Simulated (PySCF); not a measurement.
The 45-electron isoelectronic series, spin-free X2C

All values are computed (PySCF 2.14, energy differences of UHF-based or UKS calculations, no spin-orbit coupling). Each ion has its own even-tempered basis scaled to its charge (18s14p9d4f3g for the first); frozen: [Ar] 3d10. Ionisation energies in eV.

```
  ion  configuration     UHF     LDA     PBE    PBE0  r2SCAN  MP2 (outer shells)  NIST (with spin-orbit, Breit and QED)
 U⁴⁷⁺  [Kr] 4d9 (2D)  2667.6  2669.3  2669.0  2669.2  2668.9              2668.2                           2646 ± 4 (t)
Pu⁴⁹⁺  [Kr] 4d9 (2D)  2868.4  2870.0  2869.7  2870.0  2869.6              2868.9                           2844 ± 4 (t)
Cf⁵³⁺  [Kr] 4d9 (2D)  3291.5     n/a     n/a     n/a     n/a              3292.0                           3261 ± 5 (t)
Es⁵⁴⁺  [Kr] 4d9 (2D)  3401.8  3403.4  3403.1  3403.4  3403.0              3402.4                           3370 ± 5 (t)
Fm⁵⁵⁺  [Kr] 4d9 (2D)  3513.9  3515.5  3515.2  3515.5  3515.1              3514.5                           3480 ± 5 (t)
Lr⁵⁸⁺  [Kr] 4d9 (2D)  3861.1  3862.7  3862.4  3862.7  3862.3              3861.7                           3821 ± 6 (t)
Rf⁵⁹⁺  [Kr] 4d9 (2D)  3981.0  3982.6  3982.3  3982.6  3982.2              3981.6                           3938 ± 7 (t)
Db⁶⁰⁺  [Kr] 4d9 (2D)  4101.9  4103.5  4103.2  4103.5  4103.1              4102.5                          4057 ± 10 (t)
Sg⁶¹⁺  [Kr] 4d9 (2D)  4224.7  4226.3  4226.0  4226.3  4225.9              4225.3                          4178 ± 12 (t)
```

(1) Interpolate the row of No⁵⁷⁺.

Each ion has its own basis, so a series isn't perfectly smooth.

NIST values marked (s) are semi-empirical, (t) theoretical. Open shells are high-spin determinants of the terms that Hund's rules give.

Spin-orbit coupling of the open shells is absent from the calculated values and included in NIST's; it grows fast with Z.

Answers

(1) configuration [Kr] 4d9 (2D); UHF 3743.8; LDA 3745.4; PBE 3745.1; PBE0 3745.4; r2SCAN 3745.0; MP2 (outer shells) 3744.4; NIST (with spin-orbit, Breit and QED) 3705 ± 6 (t).
